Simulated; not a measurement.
Geometry optimisation, RKS PBE-D4/def2-SVP.

input.yaml

```yaml
crystal:
  periodic: [false, false, false]
  atoms:
    - { symbol: C, position_ang: [-0.68187, 0.40105, -0.14537] }
    - { symbol: As, position_ang: [0.63035, -1.13601, -0.05429] }
    - { symbol: O, position_ang: [-0.19307, -2.28692, 0.80112] }
    - { symbol: H, position_ang: [-0.30101, 1.25438, 0.41565] }
    - { symbol: H, position_ang: [-1.6311, 0.09926, 0.3083] }
    - { symbol: H, position_ang: [-0.87914, 0.71374, -1.17151] }
    - { symbol: H, position_ang: [0.3178, -1.47067, -1.63316] }
total_charge: -1
basis:
  gaussian: { orbitals: def2-SVP }
hamiltonian:
  xc: pbe
  dispersion: d4
relax:
  f_tol: 0.015
  max_steps: 40
```

Command:

```bash
$ dft run input.yaml --threads 1 --pin off --max-ram 2048MiB --backend cpu --events-out ev --progress --plain --runs-dir out
```

Question: Where does it end, and by what steps?

Answer: The forces met the threshold. Limits of this set-up: an anion without diffuse functions, the dipole of an ion depends on the origin. After 10 steps the energy has fallen by 0.135 eV; H6 moved furthest, 0.40 Å.

| step | energy less start (eV) | largest force component (eV/Å) | accepted |
| --- | --- | --- | --- |
| 0 | 0.0000 | 1.283 | yes |
| 1 | -0.0768 | 1.017 | yes |
| 2 | -0.1050 | 0.273 | yes |
| 3 | -0.1159 | 0.105 | yes |
| 4 | -0.1232 | 0.232 | yes |
| 5 | -0.1329 | 0.117 | yes |
| 6 | -0.1342 | 0.038 | yes |
| 7 | -0.1349 | 0.036 | yes |
| 8 | -0.1352 | 0.031 | yes |
| 9 | -0.1352 | 0.022 | yes |
| 10 | -0.1352 | 0.005 | yes |

```xyz
7
Properties=species:S:1:pos:R:3
C -0.674 0.422 -0.196
As 0.665 -1.156 -0.182
O 0.071 -2.179 1.035
H -0.459 1.093 0.666
H -1.699 0.014 -0.062
H -0.630 1.020 -1.134
H -0.012 -1.639 -1.606
```

Time of the run: 75 s on 1 CPU thread of a shared host.
